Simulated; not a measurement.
Neutral ruthenium, configuration [Kr] 4d7 5s1.

Calculated with a radial shooting solver on a logarithmic mesh with Libxc functionals: Dirac Kohn-Sham, Wu-Cohen GGA, spin-unpolarised, spherical densities, point nucleus; open shells fill j = l - 1/2 first.

Energy parts (eV):
part                       energy
total                 -123292.034
kinetic                128301.054
electron-nucleus      -298293.534
Hartree                 50319.256
exchange-correlation    -3618.810

Orbitals (lengths in bohr, moments of r in powers of bohr; r(90%) holds 90 % of the orbital's charge):
orbital  occ.  eigenvalue (eV)  r(90%)
1s1/2       2        -21922.60  0.0599
2s1/2       2        -3151.171   0.225
2p1/2       2        -2912.385   0.202
2p3/2       4        -2781.442   0.209
3s1/2       2        -554.6618   0.594
3p1/2       2        -461.9741   0.598
3p3/2       4        -439.7582   0.613
3d3/2       4        -275.4513   0.609
3d5/2       6        -271.1233   0.614
4s1/2       2         -76.2351    1.48
4p1/2       2         -48.6396    1.64
4p3/2       4         -45.2399    1.69
4d3/2       4          -5.3607    2.78
4d5/2       3          -5.0392    2.84
5s1/2       1          -4.2517    5.08
5p1/2       0          -0.9100    8.31
5p3/2       0          -0.8028    8.69

The highest occupied level is 5s1/2 at -4.252 eV. For comparison, the ionisation energy in NIST's Atomic Spectra Database is 7.361 eV (measured). In exact Kohn-Sham theory the highest level is minus the ionisation energy, but local and semilocal functionals leave it too shallow, through self-interaction and a potential that decays too fast; potentials with the right tail come closer. Summed over all electrons, <r^2> = 52.98 bohr^2, which gives a Langevin (diamagnetic) susceptibility term of -42 x 10^-6 cm^3/mol.

Beside tabulated values, note that spin-unpolarised runs miss the spin-polarisation part of the exchange energy of open shells.

Timing: the run behind this needed 0.13 s on one thread (processor not recorded).
